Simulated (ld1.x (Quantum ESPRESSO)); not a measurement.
**LDA (PZ) PAW dataset for Zn, scalar-relativistic all-electron reference.**

| Property | Result |
| --- | --- |
| Element | Zn |
| Generator | ld1.x (Quantum ESPRESSO) 7.5 |
| Type | PAW |
| Functional | LDA (PZ) |
| Relativity | scalar-relativistic |
| Frozen core | [Ne] |
| Valence charge | 20 |
| Reference configuration | 3s2 3p6 3d10 4s2 4p0 |
| Partial waves | 3s (bound): rcut 1.10, rcutus 1.30 bohr; 4s (bound): rcut 1.10, rcutus 1.30 bohr; 3p (bound): rc 1.00 bohr; 4p (bound, empty): rc 1.00 bohr; 3d (bound): rcut 0.75, rcutus 1.00 bohr; 3d channel at 1.05 Ry: rcut 0.75, rcutus 1.00 bohr |
| Local potential | all-electron potential smoothed inside 0.90 bohr (lloc = -1) |
| Core correction | Bessel-smoothed model core inside 0.95 bohr |
| Augmentation charge | BESSEL, radius 0.80 bohr |

(1) Is a potential produced?

Results:

(1) No. ld1.x (Quantum ESPRESSO) 7.5 stopped with "invmat: error in DGETRF": a PAW channel has rcut = rcutus, so it is not pseudised and its block of the matrix B = ⟨φ|χ⟩ is zero.

Run time: the run behind this lasted 0.1 s of wall time on one thread (processor not recorded).
